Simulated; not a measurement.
Cn30+, 82 electrons, occupied as [Xe] 4f14 5d(3/2: 3, 5/2: 6) 5f(5/2: 4, 7/2: 0) 6s1 (not the ground configuration). Calculated with a radial shooting solver on a logarithmic mesh with Libxc functionals: Dirac Kohn-Sham, PBE, spin-unpolarised, spherical densities, finite nucleus; Fermi nuclear charge, rms radius 6.07 fm (estimated from 0.836 A^(1/3) + 0.57 fm).

Unscreened Slater integrals over Kohn-Sham orbitals (cm^-1). Large and small components are both included. Empty in this configuration: 5f7/2.

integral          value
F0(6s1/2,6s1/2)  250750
F0(6s1/2,5f5/2)  279370
G3(6s1/2,5f5/2)   59801
F0(6s1/2,5d5/2)  283640
G2(6s1/2,5d5/2)   54851
F0(6s1/2,5d3/2)  286180
G2(6s1/2,5d3/2)   48478
F0(6s1/2,5f7/2)  278220
G3(6s1/2,5f7/2)   61925
F0(5f5/2,5f5/2)  335310
F2(5f5/2,5f5/2)  174010
F4(5f5/2,5f5/2)  118690
F0(5f5/2,5d5/2)  343360
F2(5f5/2,5d5/2)  178610
F4(5f5/2,5d5/2)  122190
G1(5f5/2,5d5/2)  219790
G3(5f5/2,5d5/2)  141930
G5(5f5/2,5d5/2)  103960
F0(5f5/2,5d3/2)  348770
F2(5f5/2,5d3/2)  180520
G1(5f5/2,5d3/2)  223960
G3(5f5/2,5d3/2)  143680
F0(5f5/2,5f7/2)  332950
F2(5f5/2,5f7/2)  172870
F4(5f5/2,5f7/2)  117930
G2(5f5/2,5f7/2)  172160
G4(5f5/2,5f7/2)  117510
G6(5f5/2,5f7/2)   88686
F0(5d5/2,5d5/2)  352740
F2(5d5/2,5d5/2)  186260
F4(5d5/2,5d5/2)  128880
F0(5d5/2,5d3/2)  358630
F2(5d5/2,5d3/2)  188800
G2(5d5/2,5d3/2)  187390
G4(5d5/2,5d3/2)  129740
F0(5d5/2,5f7/2)  340810
F2(5d5/2,5f7/2)  177220
F4(5d5/2,5f7/2)  121220
G1(5d5/2,5f7/2)  219070
G3(5d5/2,5f7/2)  141200
G5(5d5/2,5f7/2)  103380
F0(5d3/2,5d3/2)  364980
F2(5d3/2,5d3/2)  192270
F0(5d3/2,5f7/2)  346040
F2(5d3/2,5f7/2)  178800
G3(5d3/2,5f7/2)  141700
G5(5d3/2,5f7/2)  103550
F0(5f7/2,5f7/2)  330660
F2(5f7/2,5f7/2)  171870
F4(5f7/2,5f7/2)  117290
F6(5f7/2,5f7/2)   88528

The run behind this needed 0.14 s (wall time) on one thread (processor not recorded).
